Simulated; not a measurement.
`C#CC[SiH2]C` + `[AlH2][SiH2]Cl` → `C[SiH2][SiH]([AlH2])Cl` + `C#CC`  (formal exchange of groups at the Si–C bond)

Program: an electronic-structure code. Geometries: PBE0-D4/def2-TZVP. ΔE: electronic, gas phase. CCSD(T)/CBS adds triple-zeta CCSD(T) − MP2 to the extrapolated MP2 energy (def2 sets, frozen cores). This one scheme is used for every species. Functionals use def2-TZVPP. One conformer a species, not always the lowest.

| level | ΔE (kJ/mol) |
| --- | --- |
| PBE0 | -16.2 |
| CCSD/CBS(def2) | -6.6 |

**Question.** What does CCSD(T)/CBS give? (An estimate is asked.)

**Answer.** The program gave: -8.0 kJ/mol. The listed levels differ from it by -8.2, 1.4 kJ/mol.

Largest T1 diagnostic among the species: 0.011.

From PBE to PBE0 (25 % exact exchange), in def2-TZVPP and without D4, ΔE moves by +3.6 kJ/mol.

CCSD(T)/CBS has its own doubt, a few kJ/mol and more with outer-core shells, so smaller differences from it don't rank the levels.

Wall-clock times of runs on species here (7 to 13 atoms): PBE0-D4/def2-TZVPP single point (4 runs), 0.75 to 9.5 s each; CCSD(T)/def2-TZVPP single point (4 runs), 7 s to 22 min each. They ran on 2 to 4 threads of Arm Neoverse N1 or Arm Neoverse V1. The hosts were shared, and the program was a development build.
